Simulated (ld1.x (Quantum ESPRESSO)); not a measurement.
## Ranking TM semilocal potentials for neptunium (Np)

All share these settings but for the change named:

ld1.x (Quantum ESPRESSO) 7.5 input, shortened:

```
&input
   title='Np', zed=93., rel=1, dft='WC', iswitch=3,
   config='[Rn] 5f4 6d1 7s2 7p0'
 /
 &inputp
   pseudotype=1, tm=.true., lloc=3,
   nlcc=.false.
 /
4
7S  1  0   2.00   0.00  3.10  3.10  0.0
6P  2  1   6.00   0.00  1.80  1.80  0.0
6D  3  2   1.00   0.00  3.35  3.35  0.0
5F  4  3   4.00   0.00  1.80  1.80  0.0
 &test
   configts(1)='5f4 6p6 6d1 7s2 7p0'
 /
```

Test errors are all-electron minus pseudo excitation energies from the reference, over 5f4 6p6 6d1 7s1 7p0; 5f4 6p6 6d1 7s0 7p0; 5f4 6p6 6d0 7s0 7p0; 5f5 6p6 6d0 7s2 7p0; 5f4 6p6 6d2 7s1 7p0; 5f4 6p6 6d2 7s0 7p0; 5f4 6p6 6d1 7s1.5 7p0. None of these files shows a bound ghost.

The base gives 87.2 meV.

Of 7 variants that were run, those that failed, showed a ghost or another fault, or gave nearly equal values are left out.

In the semilocal form every listed channel keeps its own potential, so the choice of the local channel does not act on these tests. It acts once the file is put into the separable form.

A variant can come out equal or close to the base, since the largest error may sit in a test that the change hardly touches while other tests move.

(1) Rank these variants by their largest absolute test error, smallest first.
A. local potential the p channel
B. wave 5f (bound): rc 1.80 bohr becomes 5f (bound): rc 2.54 bohr
C. wave 6p (bound): rc 1.80 bohr becomes 6p (bound): rc 2.68 bohr

Results:

(1) B (34.7 meV), C (47.0 meV), A (87.1 meV).

Cost: 4 timed runs behind this needed 3 to 4.3 s of wall time each, on one thread (processor not recorded).
